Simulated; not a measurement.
`B[SiH2]OC` + `N=CBO` → `B[SiH2]C=N` + `COBO`  (redistribution)

Isolated molecules relaxed with PBE0-D4/def2-TZVP; ΔE leaves out vibrations. CCSD(T)/CBS is the MP2 limit (def2-TZVPP, def2-QZVPP) plus CCSD(T) − MP2 in def2-TZVPP, frozen cores. DFT in def2-TZVPP. One conformer a species, not always the lowest.

```
             level  ΔE (eV)
         revPBE-D4    -0.35
      CAM-B3LYP-D4    -0.26
SCS-MP2/def2-QZVPP    -0.22
      HF/CBS(def2)    -0.23
```

**Question.** What does CCSD(T)/CBS give? (Estimate.)

**Answer.** The program gave: -0.25 eV. The listed levels differ from it by -0.10, -0.01, 0.03, 0.02 eV.

Largest T1 diagnostic among the species: 0.014.

Leaving LDA and LC-ωPBE aside and taking each functional with its dispersion term where it has one, the values, not all of them listed here, spread over 0.13 eV, from PBE-D4 to BHLYP-D4. From PBE to PBE0 (25 % exact exchange), in def2-TZVPP and without D4, ΔE moves by +0.05 eV. At CCSD(T), def2-SVP lies −0.14 eV from the extrapolated value and def2-TZVPP −0.01 eV.

CCSD(T)/CBS has its own doubt, a few kJ/mol and more with outer-core shells, so smaller differences from it don't rank the levels.

Wall-clock times of runs on species here (8 to 11 atoms): revPBE-D4/def2-TZVPP single point (4 runs), 1.6 to 2.2 s each; PBE0-D4/def2-TZVP vibrational analysis (4 runs), 74 s to 2.2 min each. They ran on 2 threads of Arm Neoverse V1 or Arm Neoverse V2 (where recorded). Some hosts were shared with other jobs. The program was a development build.
